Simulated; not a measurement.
Basis-set extrapolation for CH7FOSi2 (`O[SiH](F)C[SiH3]`) (PBE0-D4/def2-TZVP geometry, frozen core, the Gaussian-basis code of the program). Multiplicity 1, RHF reference.

```json
{"": "HF", "def2-TZVPP": "-794.370384", "def2-QZVPP": "-794.399477"}
{"": "MP2 correlation", "def2-TZVPP": "-0.914295", "def2-QZVPP": "-0.988678"}
{"": "CCSD(T) correlation", "def2-TZVPP": "-0.991205", "def2-QZVPP": "not run"}
```

Energies in hartree. Use E(X) = E(∞) + A·exp(−7.88·√X) for Hartree–Fock and E(X) = E(∞) + B·X^(−2.97) for correlation, with X = 3 and 4, and add CCSD(T) minus MP2 of the smaller set to the MP2 limit.

What is the CCSD(T) energy at the basis-set limit?

HF limit: -794.399477 + (-0.029093) × 0.13774 = -794.40348. MP2 limit: -0.988678 + (-0.074383) × 0.74074 = -1.04378. Higher-order term: -0.991205 − (-0.914295) = -0.07691. Total: -795.52417 hartree, 102.0 kcal/mol below CCSD(T)/def2-TZVPP.

Wall-clock times of runs on this molecule (12 atoms): PBE0-D4/def2-TZVPP single point, 5.5 s; CCSD(T)/def2-TZVPP single point, 4.8 min. They ran on 4 threads of Arm Neoverse V1. The hosts were shared, so the times are rough. The program was a development build.
